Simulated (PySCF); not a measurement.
## Identify the compound

An unknown has the formula C7H10OSi. Its calculated NMR data are:

1H NMR (400 MHz, computed): δ 6.69 (d, 1H), 6.29 (s, 1H), 5.20 (d, 1H), 4.39 (br s, 1H), 4.28 (q, 2H), 4.15 (br s, 1H), 0.21 (t, 3H).

13C{1H} NMR (computed): δ 162.7 (C), 154.0 (CH), 139.2 (C), 137.5 (CH), 109.7 (CH), 89.7 (CH2), -4.7 (CH3).

Rapidly exchanging positions averaged, one conformer, no solvent model, relativity neglected. GFN2-xTB structure; PBE0/pcSseg-1 with gauge-including orbitals; PySCF 2.14.0 with density-fitted response routines.

δ = σ(ref) − σ, references computed at the same level: 1H (31.72 ppm) and 13C (186.93 ppm) against TMS.

Q: Which candidate is it?
A. CC#C[SiH](C#CC)OC
B. C=CO/C=C1/C[SiH2]C1=C
C. C=C1C=C([SiH2]C)C=CO1
D. C=CCC1=CC(=O)[SiH2]C1
E. C#CC(=O)/C=C/[SiH](C)C
F. CC#C[C@@H]1C[C@]1([SiH3])C=O

A: C. 

1. The formula gives 4 degrees of unsaturation (1 ring in the answer).
2. 7 carbon signals for 7 carbons: no two carbons are equivalent.
3. Carbon types of the structure: 2 × C, 3 × CH, 1 × CH2, 1 × CH3, leaving 2 H on heteroatoms.
4. δC 162.7, 154.0: alkene carbon bearing oxygen; an sp2 carbon further deshielded by the attached heteroatom.
5. δC 139.2: fully substituted alkene carbon; the olefinic region.
6. δC 137.5: alkene CH; an sp2 carbon of a C=C bond.
7. δC 109.7, 89.7: β carbon of an enol-ether or enamine type C=C; the O or N lone pair pushes π density onto this β carbon and shields it.
8. δH 0.21: hydrogen on a methyl carbon bonded to Si; an electropositive neighbour shields it, as in TMS itself.

The others: C=CCC1=CC(=O)[SiH2]C1 has carbons computed at 235.7, 184.3, 147.8, 145.3, 125.9, 50.0, 15.3, with a different DEPT pattern; C=CO/C=C1/C[SiH2]C1=C would give 8 signals for carbon-bound and other non-exchanging H, not 7; C#CC(=O)/C=C/[SiH](C)C would give 6 carbon signals, not 7; CC#C[C@@H]1C[C@]1([SiH3])C=O would give 6 signals for carbon-bound and other non-exchanging H, not 7; CC#C[SiH](C#CC)OC would give 4 carbon signals, not 7.

Shifts are as computed. Against solution values, carbons near 30 ppm lie about +3 ppm off and those near 130 ppm about +5 ppm. Of 1309 compounds with measured shifts, 239 miss one by over three times the rms of a fit or turn the order of signals round; such compounds aren't used in these exercises. No couplings were computed; multiplicities are counted from neighbouring protons, with m where these are inequivalent, close in shift, in a saturated or five-membered ring or joined by F or P, and br s for small geminal =CH2 splittings.

Timing: 6 timed runs behind this (PBE0/pcSseg-1 NMR shielding; inputs of 19 atoms) took 34 s to 2.4 min of wall time each (median 65 s), on one thread of various Arm Neoverse and Intel Xeon processors (where recorded). Some hosts were shared with other jobs.
